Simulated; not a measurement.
Input (PBE-QIDH/def2-TZVPD):

Input:
```yaml
crystal:
  periodic: [false, false, false]
  atoms:
    - {symbol: Mo, position_ang: [0.25311714, 0.05364568, 0.34276854]}
    - {symbol: O, position_ang: [1.52642633, -0.74755070, -0.34803102]}
    - {symbol: O, position_ang: [-0.54175153, -1.09331703, 1.23332807]}
    - {symbol: Cl, position_ang: [-1.08872461, 0.73375431, -1.26345029]}
basis:
  gaussian:
    orbitals: def2-TZVPD
hamiltonian:
  xc: {name: PBE-QIDH}
total_charge: 1
magnetization: {spin_polarized: false}
correlation: {electrons: outside_noble_gas}
```

End of the output:

```
integrals: 0.21 GiB planned
1129 factors; integrals over basis functions are off by at most 1.1e-3 eV
mean field: 0.71 GiB planned
mean field evaluation 1: about -18419.1723 eV, gradient 1.1e2 eV
mean field evaluation 2: about -18419.5768 eV, gradient 1.1e2 eV
mean field evaluation 4: about -18441.2553 eV, gradient 1.5e1 eV
mean field evaluation 8: about -18441.7088 eV, gradient 1.7e0 eV
mean field evaluation 16: about -18441.7649 eV, gradient 1.9e-2 eV
mean field evaluation 32: about -18400.1754 eV, gradient 3.2e1 eV
mean field evaluation 64: about -18441.7170 eV, gradient 3.1e-1 eV
mean field -18441.76489886 eV, -677.7223597557 hartree, gradient 5.4e-6 eV, S^2 0.000000; 1 other end points of the search recorded, 0 dependent functions left out
11 core orbitals not correlated
reference -18441.76491507 eV, -677.7223603517 hartree; 12, 12 occupied and 143, 143 virtual orbitals, 1129 factors
second order -31.99673191 eV of doubles, -0.00000000 eV of singles
Total energy: -18452.43049238 eV, -678.1143130883 hartree
```
